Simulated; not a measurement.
Values are calculated unless marked as measured or tabulated.
Species: Fm45+. Configuration: [Kr] 4d10 4f9. Code: a radial shooting solver on a logarithmic mesh with Libxc functionals. Model: Dirac Kohn-Sham, LB94 model potential, spin-unpolarised, spherical densities, finite nucleus; open shells fill j = l - 1/2 first; Fermi nuclear charge, rms radius 5.89 fm (estimated from 0.836 A^(1/3) + 0.57 fm).

Normalised radial functions P(r) = r R(r) (large component), r in bohr:

r,4p1/2,4p3/2,4d5/2
0.001475,0.1250,0.0179,0.0002
0.001875,0.1546,0.0274,0.0003
0.002384,0.1921,0.0418,0.0006
0.00303,0.2398,0.0631,0.0012
0.003883,0.3024,0.0958,0.0024
0.004936,0.3787,0.1418,0.0047
0.006275,0.4724,0.2065,0.0091
0.007978,0.5836,0.2949,0.0173
0.01014,0.7081,0.4102,0.0325
0.01289,0.8339,0.5512,0.0598
0.01639,0.9366,0.7071,0.1073
0.02083,0.9761,0.8509,0.1868
0.02649,0.8963,0.9331,0.3129
0.03367,0.6379,0.8823,0.4986
0.0428,0.1686,0.6228,0.7446
0.05441,-0.4639,0.1200,1.0201
0.06917,-1.0804,-0.5485,1.2413
0.08794,-1.3745,-1.1386,1.2647
0.1118,-1.0412,-1.2836,0.9291
0.1421,-0.0268,-0.7058,0.1646
0.1821,1.3100,0.5224,-0.9023
0.2315,2.1622,1.6943,-1.7772
0.2943,2.1266,2.1507,-2.0665
0.3741,1.4107,1.7314,-1.6795
0.4756,0.6243,0.9222,-0.9561
0.6046,0.1724,0.3102,-0.3604
0.7686,0.0267,0.0600,-0.0819
0.9771,0.0020,0.0059,-0.0099

4p1/2: eigenvalue -3451.1 eV, 2 radial nodes at r = 0.0458, 0.143 bohr, <r> = 0.268 bohr, 90 % of the charge inside 0.387 bohr. 4p3/2: eigenvalue -3044.6 eV, 2 radial nodes at r = 0.0570, 0.165 bohr, <r> = 0.302 bohr, 90 % of the charge inside 0.434 bohr. 4d5/2: eigenvalue -2677.6 eV, 1 radial node at r = 0.148 bohr, <r> = 0.302 bohr, 90 % of the charge inside 0.442 bohr.

The run behind this needed 0.11 s (wall time) on one thread (processor not recorded).
